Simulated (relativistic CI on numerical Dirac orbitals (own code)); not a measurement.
**What each ingredient does to the levels of Es XXV**

Base calculation: Dirac-Coulomb-Breit CI, separate exchange-only KLI orbitals for each configuration, model QED (radiative potential, 1s self-energy scaled to tabulated hydrogen-like ionisation energies), unscaled Slater integrals.

Configuration list (outside the closed core [Kr] 4d10): 4f14.5s2.5p6.5d7, 4f14.5s2.5p6.5d6.5f, 4f14.5s2.5p5.5d8, 4f14.5s2.5p6.5d6.6s, 4f14.5s2.5p6.5d6.5g, 4f14.5s.5p6.5d8, 4f14.5s2.5p5.5d7.5f, 4f14.5s2.5p6.5d6.6p, 4f14.5s2.5p6.5d5.5f.6s, 4f14.5s2.5p6.5d5.6s.6p, 4f14.5s2.5p5.5d7.5g, 4f14.5s.5p6.5d7.5f, 4f14.5s2.5p6.5d6.6d, 4f14.5s2.5p5.5d7.6s, 4f14.5s2.5p6.5d6.7s, 4f14.5s2.5p6.5d6.6f, 4f14.5s2.5p6.5d6.7p, 4f14.5s2.5p6.5d6.8s, 4f14.5s2.5p6.5d6.7f, 4f13.5s2.5p6.5d8, 4f14.5p6.5d8.6p, 4f14.5s2.5p6.5d5.6s2, 4f14.5s2.5p6.5d4.5f.6s2, 4f14.5s2.5p6.5d4.5g.6s2, 4f14.5s2.5p5.5d5.5f.6s2, 4f14.5p6.5d9, 4f14.5p5.5d10, 4f14.5p5.5d9.5f, 4f14.5p6.5d8.6s, 4f14.5p5.5d9.6s, 4f14.5p5.5d8.5f.6s. Double excitations out of closed p, d and f shells are left out; levels of such configurations are missing from the list, as are those of other unlisted configurations, and high levels can miss mixing partners. These lack a partner that the ground configuration has and come out too high: 4f14.5s2.5p5.5d7.5g, 4f13.5s2.5p6.5d8.

Variants: (1) Breit term removed; (2) only the first 3 configurations. Shifts of the energy above 4f14.5s2.5p6.5d7 4F_9/2, in cm⁻¹, for the lowest level and the first level of each name with at least 55 % of one term (blank where a level changes its place among those of its configuration and J or its character, or is not in the variant):

| Level | Base | Δ(1) | Δ(2) |
| --- | --- | --- | --- |
| 4f14.5s2.5p6.5d7 4F_9/2 | 0 | 0 | 0 |
| 4f14.5s2.5p6.5d7 4F_7/2 | 125222 | +2095 | -1427 |
| 4f14.5s2.5p6.5d7 4P_5/2 | 148859 | +2078 | -384 |
| 4f14.5s2.5p6.5d7 2H_11/2 | 158232 | +2381 | +1422 |
| 4f14.5s2.5p6.5d7 2F_5/2 | 180432 | +2073 | +1272 |
| 4f14.5s2.5p6.5d7 2D_3/2 | 221822 | +2067 | -1975 |
| 4f14.5s2.5p6.5d7 4F_5/2 | 268560 | +4170 | -3039 |
| 4f14.5s2.5p5.5d8 4G°_11/2 | 1113159 | +4538 | -15549 |

At this charge energies of transitions that change n are usually good to better than 1 %, and those within a shell (Δn = 0) to a few per cent. Terms inside the open d or f shell come out 10 to 20 % too wide with unscaled integrals.

Ionisation energy from the two ground configurations alone: base 672.24 eV; Breit term removed 672.501 eV. The NIST ASD value (theoretical) is 672 eV.

LS names give the leading component of a level, which can be under half, so a name can repeat, a term be missing and a line seem to break the LS rules.

Run times: 3 timed runs behind this took 0.71 to 18 s of wall time each, on one thread of Intel Xeon 6975P-C (Granite Rapids). The hosts were shared with other jobs.
